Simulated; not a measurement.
Cartesian coordinates (Å):
```xyz
7

C      0.4675     0.7087    -0.3658
Si     2.0691    -0.1371    -0.0171
Si    -1.0156    -0.0528     0.0467
H      0.4534     1.6167    -0.9613
H      1.4491    -1.2541     0.8309
H     -2.3590     0.3858    -0.4081
H     -1.0645    -1.2672     0.8746
```
Charge 0, spin multiplicity 1.

Level of theory: frozen-core CCSD(T)/cc-pVTZ // B3LYP-D3(BJ)/def2-TZVP.

```yaml
HF energy: -617.99311 Ha
MP2 correlation energy: -0.38811 Ha
```

Problem. Estimate the CCSD correlation energy, the (T) correction, the total energy and the T1 diagnostic.

Solution. 
The CCSD correlation energy is -0.42828 Ha and the (T) correction is -0.02095 Ha. The CCSD(T) total energy comes out as -618.44233 Ha. The T1 diagnostic comes out as 0.016.
